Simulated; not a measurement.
Sr2+, 36 electrons, occupied as [Ar] 3d9 4s2 4p6 4d1 (not the ground configuration). All-electron calculation, Dirac Kohn-Sham, LDA (Slater exchange, Perdew-Zunger correlation), spin-unpolarised, spherical densities, point nucleus; open shells fill j = l - 1/2 first. Program: a radial shooting solver on a logarithmic mesh with Libxc functionals.

X-ray form factor f0, the Fourier transform of the density (f0(0) = 36):

sin(theta)/lambda (1/angstrom)  f0 (electrons)
0.05                                    35.470
0.1                                     34.021
0.15                                    31.984
0.2                                     29.711
0.25                                    27.469
0.3                                     25.411
0.4                                     22.030
0.5                                     19.463
0.6                                     17.360
0.8                                     13.765
1                                       10.828
1.25                                     8.284
1.5                                      6.799
2                                        5.330

Run time: the run behind this needed 0.18 s of wall time on one thread (processor not recorded).
